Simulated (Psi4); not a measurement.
Br₄Sn, charge -1, doublet, geometry from GFN2-xTB (such geometries of metal compounds can be far from the true shape) (a state made from the parent by changing its charge; the spin is typed, not shown lowest) (all electrons, no relativity) (a gas-phase anion, which may not be bound at this level).

Here is a job for Psi4.
```
memory 2 GB

molecule {
-1 2
  Br   -0.96641702    2.39012197   -0.81705094
  Sn   -0.00000000   -0.00000000   -0.00000000
  Br   -1.86154873   -1.91635172   -0.42005899
  Br    0.59110110    0.12016770    2.63635665
  Br    2.23686465   -0.59393795   -1.39924672
}

set basis sto-3g
set reference uks
set scf_type pk
set puream true
set d_convergence 1e-8
set dft_radial_points 99
set dft_spherical_points 590

energy('wb97m-v')
print_variables()
```

### Question
Predict the nuclear repulsion energy from WB97M-V/STO-3G in Psi4.

### Answer
2250.3520 Eh

### Question
What is the computed number of basis functions (WB97M-V/STO-3G)?

### Answer
99

### Question
What total energy does WB97M-V/STO-3G give?

### Answer
-16149.9842 Eh

### Question
Estimate the <S^2> that WB97M-V/STO-3G returns for this input.

### Answer
0.758

A gas-phase anion may not be bound at this level; its values then depend on the basis.

These values belong to the state on which the SCF converged, which isn't shown to be the lowest.
